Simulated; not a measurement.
The numbers below are computed, except where a source is named.
Mt, 109 electrons, occupied as [Rn] 5f14 6d5 7s2 6f2 (a chosen configuration; the ground configuration is not known). Level of theory: scalar-relativistic Kohn-Sham, PBE, spin-unpolarised, spherical densities, finite nucleus; Fermi nuclear charge, rms radius 6.02 fm (estimated from 0.836 A^(1/3) + 0.57 fm) (a radial shooting solver on a logarithmic mesh with Libxc functionals).

X-ray form factor f0, the Fourier transform of the density (f0(0) = 109):

| sin(theta)/lambda (1/angstrom) | f0 (electrons) |
|---|---|
| 0.05 | 106.011 |
| 0.1 | 102.696 |
| 0.15 | 98.294 |
| 0.2 | 93.313 |
| 0.25 | 88.275 |
| 0.3 | 83.433 |
| 0.4 | 74.624 |
| 0.5 | 67.015 |
| 0.6 | 60.530 |
| 0.8 | 50.417 |
| 1 | 43.129 |
| 1.25 | 36.536 |
| 1.5 | 31.528 |
| 2 | 23.696 |

Time and hardware: the calculation behind this took 0.28 s (wall time) on one thread (processor not recorded).
